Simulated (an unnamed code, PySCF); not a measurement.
This singlet lies 2.28 eV below the relaxed triplet at the level frozen-core CCSD(T)/cc-pVTZ // B3LYP-D3(BJ)/def2-TZVP (unnamed code).

All values below come from PBE-D3(BJ)/def2-TZVP // B3LYP-D3(BJ)/def2-TZVP in PySCF 2.14.0.

```python
import json, numpy as np
from pyscf import gto, dft
from fastk import lowrank_exchange
atoms = """
S     -0.783347    -0.239076     0.859108
Ge     0.425155     0.484469    -0.899917
Cl     2.167650    -0.835123    -0.547508
H     -1.809458     0.589731     0.588316
"""
def scf(charge, spin, dm0=None):
    mol = gto.M(atom=atoms, basis='def2-tzvp', ecp={}, charge=charge, spin=spin, verbose=4, max_memory=2520)
    mf = dft.KS(mol, xc='pbe').density_fit(auxbasis="def2-universal-jkfit")
    mf.disp = 'd3bj'
    mf.grids.level = 3
    mf.conv_tol = 1e-8
    mf.max_cycle = 60
    mf.kernel(dm0)
    if not mf.converged:
        mf = mf.newton().run(mf.mo_coeff, mf.mo_occ).undo_soscf()
    return mf
mf = scf(0, 0)
lowrank_exchange(mf)  # same exchange matrices as the stock routine, built faster for response steps
e, occ = np.ravel(mf.mo_energy), np.ravel(mf.mo_occ)
ev = 27.211386245988
occupied, empty = np.sort(e[occ > 0]) * ev, np.sort(e[occ == 0]) * ev
print("highest occupied levels (eV):", np.round(occupied[-6:], 3))
print("lowest empty levels (eV):", np.round(empty[:6], 3))
res = dict(converged=bool(mf.converged), energy=mf.e_tot, dispersion=float(mf.get_dispersion()) if mf.do_disp() else 0.0, nlc=bool(mf.do_nlc()), nao=mf.mol.nao, cycles=mf.cycles,
           occupied=occupied[-8:].tolist(), empty=empty[:8].tolist(), dipole=mf.dip_moment().tolist(), s2=float(mf.spin_square()[0]),
           mulliken=mf.mulliken_pop(verbose=3)[1].tolist(), meta_lowdin=mf.mulliken_meta(verbose=3)[1].tolist())
mf.grids = dft.gen_grid.Grids(mf.mol).set(level=1).build()  # coarser grid for the response steps
res["stable_to_uks"] = bool(mf.stability(internal=False, external=True, return_status=True)[3])
json.dump(res, open("result.json", "w"))
```

Output (fastk is a local helper that only speeds up exchange builds; the second block of atomic charges is the meta-Löwdin one):

```
nuclear repulsion = 308.216845706487
number of shells = 46
number of NR pGTOs = 234
number of NR cGTOs = 128
basis = def2-tzvp
ecp = {}

******** <class 'pyscf.df.df_jk.DFRKS'> ********
method = DFRKS
initial guess = minao
damping factor = 0
level_shift factor = 0
DIIS = <class 'pyscf.scf.diis.CDIIS'>
diis_start_cycle = 1
diis_space = 8
diis_damp = 0
SCF conv_tol = 1e-08
SCF conv_tol_grad = None
SCF max_cycles = 60
direct_scf = False
XC library pyscf.dft.libxc version 7.1.2
    S. Lehtola, C. Steigemann, M. J. T. Oliveira, and M. A. L. Marques,  SoftwareX 7, 1–5 (2018)
XC functionals = pbe
    J. P. Perdew, K. Burke, and M. Ernzerhof,  Phys. Rev. Lett. 77, 3865 (1996)
    J. P. Perdew, K. Burke, and M. Ernzerhof,  Phys. Rev. Lett. 78, 1396 (1997)
    J. P. Perdew, K. Burke, and M. Ernzerhof,  Phys. Rev. Lett. 77, 3865 (1996)
    J. P. Perdew, K. Burke, and M. Ernzerhof,  Phys. Rev. Lett. 78, 1396 (1997)
radial grids:
    Treutler-Ahlrichs [JCP 102, 346 (1995); DOI:10.1063/1.469408] (M4) radial grids

becke partition: Becke, JCP 88, 2547 (1988); DOI:10.1063/1.454033
grids dens level: 3
symmetrized grids: False
small_rho_cutoff = 0
Initial guess from minao.
tot grids = 68208
Calc dispersion correction with DFTD3.
Parameters: xc=pbe, version=d3bj, atm=False
init E= -2934.87461775104
  HOMO = -0.249810342336861  LUMO = -0.114960373239398  gap/eV = 3.66945
cycle= 1 E= -2935.32537076643  delta_E= -0.451  |g|= 0.922  |ddm|= 1.81
  HOMO = -0.198603469505536  LUMO = -0.143232766212876  gap/eV = 1.50671
cycle= 2 E= -2934.67535423165  delta_E= 0.65  |g|= 1.88  |ddm|=  1.9
  HOMO = -0.224045510003023  LUMO = -0.100161028205655  gap/eV = 3.37107
cycle= 3 E= -2935.38312847389  delta_E= -0.708  |g|= 0.364  |ddm|= 1.74
  HOMO = -0.233955821754011  LUMO = -0.124348169461417  gap/eV = 2.98258
cycle= 4 E= -2935.42978224683  delta_E= -0.0467  |g|= 0.0997  |ddm|= 0.517
  HOMO = -0.238841101592096  LUMO = -0.128598943643059  gap/eV = 2.99984
cycle= 5 E= -2935.43211302463  delta_E= -0.00233  |g|= 0.0539  |ddm|= 0.129
  HOMO = -0.238449777878273  LUMO = -0.127278057015477  gap/eV = 3.02514
cycle= 6 E= -2935.43300748432  delta_E= -0.000894  |g|= 0.0131  |ddm|= 0.0652
  HOMO = -0.237681004065479  LUMO = -0.126398849079816  gap/eV = 3.02814
cycle= 7 E= -2935.43307175345  delta_E= -6.43e-05  |g|= 0.00106  |ddm|= 0.0186
  HOMO = -0.237612018733647  LUMO = -0.126290481347663  gap/eV = 3.02921
cycle= 8 E= -2935.43307195132  delta_E= -1.98e-07  |g|= 0.00059  |ddm|= 0.00162
  HOMO = -0.237662441113557  LUMO = -0.12633646271675  gap/eV = 3.02933
cycle= 9 E= -2935.43307204979  delta_E= -9.85e-08  |g|= 0.000108  |ddm|= 0.000606
  HOMO = -0.237657041212034  LUMO = -0.126328730627776  gap/eV = 3.02940
cycle= 10 E= -2935.43307205409  delta_E= -4.31e-09  |g|= 2.73e-05  |ddm|= 0.000144
  HOMO = -0.237659275045423  LUMO = -0.126331071256988  gap/eV = 3.02939
Extra cycle  E= -2935.43307205375  delta_E= 3.43e-10  |g|= 4.13e-05  |ddm|= 6.37e-05
converged SCF energy = -2935.43307205375
highest occupied levels (eV): [-10.169  -8.829  -8.107  -7.833  -6.904  -6.467]
lowest empty levels (eV): [-3.438 -1.192 -0.78  -0.395  3.627  3.982]
Calc dispersion correction with DFTD3.
Parameters: xc=pbe, version=d3bj, atm=False
Dipole moment(X, Y, Z, Debye): -1.71149,  1.63913, -0.76547
 ** Mulliken atomic charges  **
charge of    0S =     -0.28333
charge of    1Ge =      0.42191
charge of    2Cl =     -0.29848
charge of    3H =      0.15990
 ** Mulliken atomic charges  **
charge of    0S =     -0.20570
charge of    1Ge =      0.37371
charge of    2Cl =     -0.27747
charge of    3H =      0.10947
tot grids = 22520
rhf_real2complex: lowest eigs of H = [0.18436847 0.19953633 0.20169832]
<class 'pyscf.df.df_jk.DFRKS'> wavefunction is stable in the real -> complex stability analysis
rhf_external: lowest eigs of H = [0.0758075  0.10014366 0.14779857]
<class 'pyscf.df.df_jk.DFRKS'> wavefunction is stable in the RHF/RKS -> UHF/UKS stability analysis
```

Cost: around 16 core-seconds (rough).
